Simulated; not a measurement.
`O[Si]([SiH3])(S)Cl` + `NCF` → `FCN[SiH3]` + `O[SiH](S)Cl`  (cleavage of the Si–Si bond)

Program: an electronic-structure code. Geometries: PBE0-D4/def2-TZVP. ΔE: electronic, gas phase. CCSD(T)/CBS adds triple-zeta CCSD(T) − MP2 to the extrapolated MP2 energy (def2 sets, frozen cores). DFT in def2-TZVPP. One conformer a species, not always the lowest.

Task: Is it downhill or uphill in electronic energy at CCSD(T)/CBS, and by how much? (Estimate.)

Result: Computed: Downhill: ΔE = -40.4 kJ/mol.

Task: What do these levels give: r2SCAN0-D4, BHLYP-D4, PBE-QIDH, revPBE, HF/def2-QZVPP, SCS-MP2/def2-QZVPP? (An estimate is asked.)

Result: the program gave: r2SCAN0-D4 -36.3, BHLYP-D4 -42.1, PBE-QIDH -38.2, revPBE -20.7, HF/def2-QZVPP -59.2, SCS-MP2/def2-QZVPP -50.5 kJ/mol.

Largest T1 diagnostic among the species: 0.012.

Leaving LDA and LC-ωPBE aside and taking each functional with its dispersion term where it has one, the values, not all of them listed here, spread over 24.8 kJ/mol, from B2PLYP to PBE-D4. LDA lies −3.7 kJ/mol from PBE without D4. From r2SCAN to r2SCAN0 (25 % exact exchange), in def2-TZVPP and without D4, ΔE moves by −3.2 kJ/mol. The D4 term adds +4.8 kJ/mol with B3LYP and +2.9 kJ/mol with PBE0; it sums over pairs of atoms, weighted by their polarisabilities, and B3LYP, whose exchange is more repulsive, gets the larger term.

B3LYP here is the variant with VWN-RPA as its local correlation; programs differ in this.

Wall-clock times of runs on species here (7 to 10 atoms): LC-wPBE/def2-TZVPP single point (4 runs), 1.1 to 3.2 s each; PBE0-D4/def2-TZVPP single point (4 runs), 1.1 to 4.8 s each; MP2/def2-QZVPP single point (4 runs), 6 to 31 s each; PBE0-D4/def2-TZVP vibrational analysis (4 runs), 32 s to 2.4 min each. They ran on 2 to 4 threads of Arm Neoverse V1 or Arm Neoverse V2 (where recorded). Some hosts were shared, so the times are rough. The program was a development build.
